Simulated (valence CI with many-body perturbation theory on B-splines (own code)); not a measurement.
# Energy levels of Sg32+

Level of theory: configuration interaction combined with many-body perturbation theory (CI+MBPT): six valence electrons over a frozen Dirac-Fock core [Xe] 4f14, radial functions for each j: 7 s, 7 p, 8 d, 6 f, 4 g, 1 h, with the one-electron correlation potential Σ1, the two-electron term Σ2, the three-electron term Σ3, Breit, model QED; selected CI, second order for the rest, scaled by the run's own slope (own B-spline code, finite nucleus).

The last digits are not significant, and no measured levels were compared; by estimate large intervals hold to a few tenths of a per cent, small ones and those within an open d or f shell to about a per cent. Not all symmetries were solved, so the list stops early. Among the levels kept, up to 460 cm⁻¹ of a level comes from second order outside the variational space, and about a tenth of that is noise between levels of different J, which matters for small intervals. Only levels of the ground parity were solved; by the run's estimate the other parity begins above the list, which can be wrong where configurations are misplaced.

Levels 1 to 7 of 7, with energies above the lowest level, (5d3/2^4 5d5/2^2) J=4. "Leading %" is the weight of the configuration and term that name the level; weights of strongly mixed levels are sums over their largest components and can fall short. In the jj column 3d3/2^4 stands for four electrons in 3d with j = 3/2. Lifetimes count E1, E2, E3, M1 and M2 decay at the calculated energies, and are blank where another channel may lead or the interval is too uncertain; long ones can be off by a factor of two.

```json
{"No.": "1", "Configuration": "5d⁶", "Term": "³F", "J": "4", "E (cm⁻¹)": "0.0", "Leading %": "41", "Lifetime": "", "Leading jj": "5d3/2^4 5d5/2^2 (98 %)"}
{"No.": "2", "Configuration": "5d⁶", "Term": "³P", "J": "2", "E (cm⁻¹)": "16808", "Leading %": "37", "Lifetime": "268 s", "Leading jj": "5d3/2^4 5d5/2^2 (98 %)"}
{"No.": "3", "Configuration": "5d⁶", "Term": "³P", "J": "0", "E (cm⁻¹)": "59888", "Leading %": "57", "Lifetime": "636 ms", "Leading jj": "5d3/2^4 5d5/2^2 (96 %)"}
{"No.": "4", "Configuration": "5d⁶", "Term": "⁵D", "J": "3", "E (cm⁻¹)": "199670", "Leading %": "58", "Lifetime": "4.95 μs", "Leading jj": "5d3/2^3 5d5/2^3 (98 %)"}
{"No.": "5", "Configuration": "5d⁶", "Term": "⁵D", "J": "4", "E (cm⁻¹)": "202950", "Leading %": "46", "Lifetime": "5.50 μs", "Leading jj": "5d3/2^3 5d5/2^3 (98 %)"}
{"No.": "6", "Configuration": "5d⁶", "Term": "⁵D", "J": "1", "E (cm⁻¹)": "210600", "Leading %": "43", "Lifetime": "4.30 μs", "Leading jj": "5d3/2^3 5d5/2^3 (98 %)"}
{"No.": "7", "Configuration": "5d⁶", "Term": "³G", "J": "5", "E (cm⁻¹)": "222960", "Leading %": "62", "Lifetime": "24.1 μs", "Leading jj": "5d3/2^3 5d5/2^3 (99 %)"}
```

The ionisation energy to 5d⁵ ²D5/2 of the next ion comes out as 1037.4 eV (NIST: 1036 ± 4 eV (theoretical)). All 7 levels together are meant to be complete up to 225110 cm⁻¹.

Timing: the run behind this took 37 min of wall time on one thread of Intel Xeon at 2.3 GHz. The host was shared with other jobs.
